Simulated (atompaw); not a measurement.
# Which change was made? (Ra, PAW (atompaw))

* Element: radium (Ra)
* Generator: atompaw 4.2.0.5
* Type: PAW
* Functional: PBE
* Relativity: scalar-relativistic
* Frozen core: [Xe] 4f14 5d10
* Valence charge: 10
* Reference configuration: 6s2 6p6 6d0 7s0 7p0 (charge +2)
* Partial waves: 6s (bound): rc 2.75 bohr; 7s (bound, empty): rc 3.00 bohr; 6p (bound): rc 3.00 bohr; 7p (bound, empty): rc 3.00 bohr; 6d (bound, empty): rc 3.00 bohr; 6d channel at 3.8 Ry: rc 3.00 bohr
* Local potential: bessel scheme, radius 2.05 bohr
* Core correction: smooth core density matched at 3.00 bohr
* Augmentation charge: sinc compensation charge, radius 2.20 bohr; PAW radius 3.00 bohr; waves and projectors: custom rrkj gramschmidtortho

Cutoffs, loose and tight: the cutoffs (Ry, on a coarse ladder) from which the occupation-weighted sum of valence levels, in a spherical-Bessel basis at the reference potential, stays within 10 and 1 mRy of its value at 400 Ry. They see the waves, projectors and local potential, not the compensation charge or the core.

The base gives: outcome: generated; cutoff, loose: 8 Ry; cutoff, tight: 15 Ry; bound ghosts: none.

Problem. After one change the result is: outcome: generated; cutoff, loose: 6 Ry; cutoff, tight: 10 Ry; bound ghosts: none. Which change was it?
A. all radii scaled by about 1.20 (s 3.30, p 3.60, d 3.60 bohr); local potential bessel scheme, radius 2.46 bohr; augmentation sinc compensation charge, radius 2.64 bohr; PAW radius 3.60 bohr; waves and projectors: custom rrkj gramschmidtortho; core correction smooth core density matched at 3.60 bohr
B. all radii scaled by about 0.76 (s 2.08, p 2.28, d 2.28 bohr); local potential bessel scheme, radius 1.56 bohr; augmentation sinc compensation charge, radius 1.66 bohr; PAW radius 2.28 bohr; waves and projectors: custom rrkj gramschmidtortho; core correction smooth core density matched at 2.28 bohr
C. all radii scaled by about 0.95 (s 2.62, p 2.86, d 2.86 bohr); local potential bessel scheme, radius 1.96 bohr; augmentation sinc compensation charge, radius 2.10 bohr; PAW radius 2.86 bohr; waves and projectors: custom rrkj gramschmidtortho; core correction smooth core density matched at 2.86 bohr
D. all radii scaled by about 0.85 (s 2.34, p 2.56, d 2.56 bohr); local potential bessel scheme, radius 1.74 bohr; augmentation sinc compensation charge, radius 1.88 bohr; PAW radius 2.56 bohr; waves and projectors: custom rrkj gramschmidtortho; core correction smooth core density matched at 2.56 bohr

Solution. A. The others give: all radii scaled by about 0.85 (s 2.34, p 2.56, d 2.56 bohr); local potential bessel scheme, radius 1.74 bohr; augmentation sinc compensation charge, radius 1.88 bohr; PAW radius 2.56 bohr; waves and projectors: custom rrkj gramschmidtortho; core correction smooth core density matched at 2.56 bohr → outcome: generated, no UPF (negative core plus compensation charge); cutoff, loose: 12 Ry; cutoff, tight: 18 Ry; bound ghosts: none | all radii scaled by about 0.95 (s 2.62, p 2.86, d 2.86 bohr); local potential bessel scheme, radius 1.96 bohr; augmentation sinc compensation charge, radius 2.10 bohr; PAW radius 2.86 bohr; waves and projectors: custom rrkj gramschmidtortho; core correction smooth core density matched at 2.86 bohr → outcome: generated, no UPF (negative core plus compensation charge); cutoff, loose: 10 Ry; cutoff, tight: 15 Ry; bound ghosts: none | all radii scaled by about 0.76 (s 2.08, p 2.28, d 2.28 bohr); local potential bessel scheme, radius 1.56 bohr; augmentation sinc compensation charge, radius 1.66 bohr; PAW radius 2.28 bohr; waves and projectors: custom rrkj gramschmidtortho; core correction smooth core density matched at 2.28 bohr → outcome: generated, no UPF (negative core plus compensation charge); cutoff, loose: 15 Ry; cutoff, tight: 18 Ry; bound ghosts: none.

Cost: 5 timed runs behind this took 6.5 to 7.1 s of wall time each (median 6.5 s), on one thread (processor not recorded).
